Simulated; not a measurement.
Consider the isomerisation: `C[Se]B(C)F` → `CB[Se]CF`.

Computed with an electronic-structure code on PBE0-D4/def2-TZVP structures; ΔE is electronic, products minus reactants. CCSD(T)/CBS is the MP2 limit (def2-TZVPP, def2-QZVPP) plus CCSD(T) − MP2 in def2-TZVPP, frozen cores. DFT in def2-TZVPP. B3LYP here is the variant with VWN-RPA as its local correlation; programs differ in this. For Se outer-core shells are correlated without core-valence functions, which leaves a few kJ/mol of doubt a bond. Scalar relativity is left out up to krypton. One conformer a species, not always the lowest.

CCSD(T)/CBS gives +219.1 kJ/mol.

**Question.** Another level gave +217.3 kJ/mol. Which?
A. r2SCAN/def2-TZVPP
B. PBE-D4/def2-TZVPP
C. B3LYP/def2-TZVPP
D. MP2/def2-TZVPP

**Answer.** A. r2SCAN 217.3, MP2/def2-TZVPP 226.5, PBE-D4 208.5, B3LYP 212.9 kJ/mol.

Largest T1 diagnostic among the species: 0.012.

From PBE to PBE0 (25 % exact exchange), in def2-TZVPP and without D4, ΔE moves by +6.1 kJ/mol.

CCSD(T)/CBS has its own doubt, a few kJ/mol and more with outer-core shells, so smaller differences from it don't rank the levels.

Wall times of runs on species here (11 atoms): PBE-D4/def2-TZVPP single point (2 runs), 2.8 to 4.6 s each; CCSD(T)/def2-TZVPP single point (2 runs), 5.4 to 8.1 min each. They ran on 4 threads of Arm Neoverse V1 (where recorded). Some hosts were shared, so the times are rough. The program was a development build.
